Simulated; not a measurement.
Fm II, configuration [Xe] 4f14 5d10 5f12 6s1 6p6 7s2 (not the ground configuration).

Calculated with a radial shooting solver on a logarithmic mesh with Libxc functionals: scalar-relativistic Kohn-Sham, r2SCAN, spin-polarised, spherical densities, finite nucleus; open shells are filled with parallel spins first (spin-orbit coupling, left out, can overturn this in heavy ions); meta-GGA in the generalised Kohn-Sham scheme; Fermi nuclear charge, rms radius 5.89 fm (estimated from 0.836 A^(1/3) + 0.57 fm).

Energy parts (eV):
| part | energy |
|---|---|
| total | -944085.22 |
| kinetic | 1153563.87 |
| electron-nucleus | -2428830.04 |
| Hartree | 346148.76 |
| exchange-correlation | -14967.80 |

Orbitals (lengths in bohr, moments of r in powers of bohr; r(max) is where P^2 peaks):
orbital,occ.,eigenvalue (eV),r(max),<1/r>,<r>,<r^4>
1s up,1,-142724.3,0.006917,143.7,0.01200,1.240e-07
1s down,1,-142724.2,0.006917,143.7,0.01200,1.240e-07
2s up,1,-27628.91,0.04224,33.97,0.05031,0.00001623
2s down,1,-27628.86,0.04224,33.97,0.05031,0.00001623
2p up,3,-22208.33,0.03707,26.92,0.04811,0.00001626
2p down,3,-22208.28,0.03707,26.92,0.04811,0.00001626
3s up,1,-7182.222,0.1203,12.41,0.1301,0.0005701
3s down,1,-7181.745,0.1203,12.42,0.1300,0.0005700
3p up,3,-5701.683,0.1252,10.46,0.1363,0.0007310
3p down,3,-5701.176,0.1252,10.46,0.1363,0.0007309
3d up,5,-4575.744,0.1029,9.591,0.1247,0.0005733
3d down,5,-4575.337,0.1029,9.591,0.1247,0.0005732
4s up,1,-1932.711,0.2669,5.436,0.2793,0.01103
4s down,1,-1932.385,0.2669,5.435,0.2793,0.01103
4p up,3,-1449.498,0.2892,4.674,0.3043,0.01603
4p down,3,-1449.241,0.2892,4.673,0.3043,0.01603
4d up,5,-1018.302,0.2917,4.212,0.3147,0.01975
4d down,5,-1017.992,0.2917,4.211,0.3147,0.01973
4f up,7,-582.9578,0.2501,3.868,0.3048,0.02014
4f down,7,-582.4670,0.2501,3.868,0.3047,0.02011
5s up,1,-454.4344,0.5446,2.499,0.5692,0.1828
5s down,1,-453.0889,0.5443,2.502,0.5686,0.1818
5p up,3,-300.7558,0.6092,2.125,0.6450,0.3096
5p down,3,-299.0139,0.6087,2.130,0.6438,0.3069
5d up,5,-153.1115,0.6786,1.788,0.7445,0.5954
5d down,5,-150.9366,0.6774,1.794,0.7424,0.5886
6s up,1,-74.5961,1.140,1.069,1.244,4.295
6s down,0,-71.6121,1.142,1.061,1.253,4.459
6p up,3,-37.9099,1.378,0.8309,1.558,11.29
6p down,3,-35.9382,1.391,0.8137,1.585,12.26
5f up,7,-18.4972,0.8221,1.241,1.072,4.138
5f down,5,-16.1731,0.8201,1.233,1.086,4.676
7s up,1,-11.2055,2.920,0.3767,3.312,222.1
7s down,1,-11.0870,2.947,0.3747,3.337,229.3

The highest occupied level is 7s down at -11.087 eV. The configuration is held as typed, so some empty levels lie below it. The density falls to 0.001 e/bohr^3 at r = 4.69 bohr.

Timing: the run behind this took 0.26 s on one thread (processor not recorded).
